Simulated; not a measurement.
Cm+, 95 electrons, occupied as [Rn] 5f7 7s2.

Calculated with a radial shooting solver on a logarithmic mesh with Libxc functionals: scalar-relativistic Kohn-Sham, LDA (Slater exchange, Perdew-Wang correlation), spin-polarised, spherical densities, finite nucleus; open shells are filled with parallel spins first (spin-orbit coupling, left out, can overturn this in heavy ions); Fermi nuclear charge, rms radius 5.8153 fm.

Energy parts (eV):
| part | energy |
|---|---|
| total | -848562.90 |
| kinetic | 1015038.60 |
| electron-nucleus | -2163185.02 |
| Hartree | 313044.38 |
| exchange-correlation | -13460.86 |

Orbitals (lengths in bohr, moments of r in powers of bohr; r(90%) holds 90 % of the orbital's charge):
| orbital | occ. | eigenvalue (eV) | <r> | r(90%) |
|---|---|---|---|---|
| 1s down | 1 | -128616.3 | 0.01281 | 0.0238 |
| 1s up | 1 | -128616.3 | 0.01281 | 0.0238 |
| 2s up | 1 | -24460.67 | 0.05374 | 0.0841 |
| 2s down | 1 | -24460.62 | 0.05374 | 0.0841 |
| 2p up | 3 | -20028.98 | 0.05066 | 0.0830 |
| 2p down | 3 | -20028.93 | 0.05066 | 0.0830 |
| 3s up | 1 | -6269.272 | 0.1388 | 0.204 |
| 3s down | 1 | -6268.463 | 0.1388 | 0.204 |
| 3p up | 3 | -5051.129 | 0.1439 | 0.215 |
| 3p down | 3 | -5050.288 | 0.1439 | 0.215 |
| 3d up | 5 | -4058.035 | 0.1312 | 0.203 |
| 3d down | 5 | -4057.354 | 0.1312 | 0.203 |
| 4s up | 1 | -1644.448 | 0.2991 | 0.428 |
| 4s down | 1 | -1643.848 | 0.2991 | 0.428 |
| 4p up | 3 | -1246.946 | 0.3240 | 0.467 |
| 4p down | 3 | -1246.389 | 0.3240 | 0.467 |
| 4d up | 5 | -869.6706 | 0.3353 | 0.495 |
| 4d down | 5 | -869.0576 | 0.3352 | 0.495 |
| 4f up | 7 | -478.3956 | 0.3276 | 0.505 |
| 4f down | 7 | -477.5398 | 0.3275 | 0.505 |
| 5s up | 1 | -382.1547 | 0.6137 | 0.865 |
| 5s down | 1 | -379.4938 | 0.6123 | 0.863 |
| 5p up | 3 | -256.3613 | 0.6931 | 0.985 |
| 5p down | 3 | -253.0409 | 0.6911 | 0.982 |
| 5d up | 5 | -130.2575 | 0.8057 | 1.17 |
| 5d down | 5 | -126.3787 | 0.8036 | 1.17 |
| 6s up | 1 | -65.3982 | 1.338 | 1.90 |
| 6s down | 1 | -61.7995 | 1.351 | 1.92 |
| 6p up | 3 | -34.9485 | 1.659 | 2.39 |
| 6p down | 3 | -32.2962 | 1.694 | 2.45 |
| 5f up | 7 | -16.1907 | 1.205 | 1.92 |
| 5f down | 0 | -12.4358 | 1.252 | 2.03 |
| 7s up | 1 | -10.9600 | 3.413 | 4.90 |
| 7s down | 1 | -10.4815 | 3.508 | 5.04 |

The highest occupied level is 7s down at -10.482 eV. The configuration is held as typed, so some empty levels lie below it. Summed over all electrons, <r^2> = 77.98 bohr^2, which gives a Langevin (diamagnetic) susceptibility term of -61.8 x 10^-6 cm^3/mol. The density falls to 0.001 e/bohr^3 at r = 4.79 bohr.

Run time: the run behind this took 0.51 s (wall time) on one thread (processor not recorded).
